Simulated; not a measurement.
A run for the program: R-HF/def2-TZVPP on BH5O (SMILES B.O).

Input:
```yaml
crystal:
  periodic: [false, false, false]
  atoms:
    - {symbol: B, position_ang: [0.90562465, 0.08084024, 0.39191828]}
    - {symbol: H, position_ang: [1.26826729, -1.05982709, 0.39030511]}
    - {symbol: H, position_ang: [1.41624885, 0.80312685, -0.42153278]}
    - {symbol: H, position_ang: [0.66132056, 0.57013319, 1.45659766]}
    - {symbol: O, position_ang: [-0.73535158, -0.10347096, -0.26040290]}
    - {symbol: H, position_ang: [-0.72256360, -0.49285717, -1.11892386]}
    - {symbol: H, position_ang: [-1.17692193, 0.72732575, -0.32070076]}
basis:
  gaussian:
    orbitals: def2-TZVPP
hamiltonian:
  xc: {name: HF}
accuracy: high
phonons: {}
scf: {lower_state_search: off}
```

Problem. Give the final energy of this run.

Solution. -102.4744 hartree.

Problem. How many basis functions does it have, and what does it roughly cost on one machine?

Solution. 132 functions; around 4 core-minutes (rough).
